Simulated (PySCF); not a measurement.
**Radial density of Pa⁵⁰⁺ (protactinium, charge +50)**

PW91, [Kr] 4d5, high-spin 6S determinant. Calculation: PySCF 2.14, in an even-tempered Gaussian basis (18 s from 6.4 bohr⁻², ratio 2.5; 14 p from 8.3 bohr⁻², ratio 2.5; 8 d from 8.3 bohr⁻², ratio 2.5; 4 f from 37 bohr⁻², ratio 2.7; 3 g from 56 bohr⁻², ratio 2.7); the spin-free X2C one-electron Hamiltonian (Gaussian nucleus).

| r (bohr) | 4πr²ρ (e/bohr) | 4πr²(ρα − ρβ) |
| --- | --- | --- |
| 0.0135 | 121.0 | 0.0145 |
| 0.0226 | 124.9 | 0.1921 |
| 0.0381 | 175.4 | 1.5434 |
| 0.0640 | 143.7 | 6.4731 |
| 0.108 | 159.2 | 7.0643 |
| 0.181 | 89.11 | 1.2547 |
| 0.305 | 62.93 | 21.3479 |
| 0.512 | 8.336 | 3.3259 |
| 0.862 | 0.02403 | 0.0131 |

Densities and radii are taken from the X2C orbitals without a picture-change correction, which distorts them close to the nucleus.

Spin-orbit coupling, which splits the p, d and f shells strongly at this Z, is absent. Spin-orbit coupling is strong in this species (close to jj coupling), so the high-spin LS determinant is a model state, not a physical level.
